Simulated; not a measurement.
A structure relaxed at PBE0-D4/def2-TZVP, charge 0, multiplicity 1:

```
atom   x (Å)   y (Å)   z (Å)
  N1   0.185   2.204  -1.647
  C2   0.511   1.644  -0.689
  S3   1.003   0.853   0.712
 Si4  -0.245  -0.902   0.429
  H5   0.138  -1.575  -0.832
  H6   0.075  -1.731   1.613
  H7  -1.666  -0.493   0.414
```

(1) Give its formula and SMILES.

(2) Point group (tolerance 0.08 Å, 0.16 Å for H)?

(3) Summarise the bond lengths by kind.

Answers

(1) CH3NSSi, `N#CS[SiH3]`.

(2) Cs.

(3) 1 × C–N 1.155 Å; 1 × C–S 1.683 Å; 1 × S–Si 2.172 Å; 3 × H–Si 1.479 to 1.481 Å.

Computed with an electronic-structure code.

Wall-clock time of a run on this molecule: PBE0-D4/def2-TZVP vibrational analysis, 98 s. It ran on 2 threads of Intel Xeon Platinum 8488C. Shared host; development build.
